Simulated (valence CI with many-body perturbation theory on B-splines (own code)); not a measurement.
Which ion has this spectrum?

A relativistic CI+MBPT calculation for an atom or ion with 5 electrons gives these levels (eV):

```tsv
J	Parity	E	g
1/2	odd	0	0.51
1/2	even	450	1.86
3/2	odd	14031	1.24
3/2	even	14268	1.55
5/2	even	14297	1.22
3/2	even	14463	0.91
1/2	even	14471	1.27
3/2	odd	14914	1.24
5/2	even	28347	1.36
1/2	even	28568	1.84
3/2	even	28572	1.12
3/2	odd	28829	1.39
5/2	odd	28836	1.09
1/2	odd	28964	0.51
```

The energies are calculated, and their last digits are not significant.

Which is it?
A. Lv111+
B. Ts112+
C. Fl109+
D. Og113+

A. Lv111+, ground level (2s^2 2p1/2) J=1/2.

Timing: the run behind this took 2.7 min of wall time on one thread of Intel Xeon Platinum 8259CL (Skylake/Cascade Lake). The host was shared with other jobs, which can slow a run.
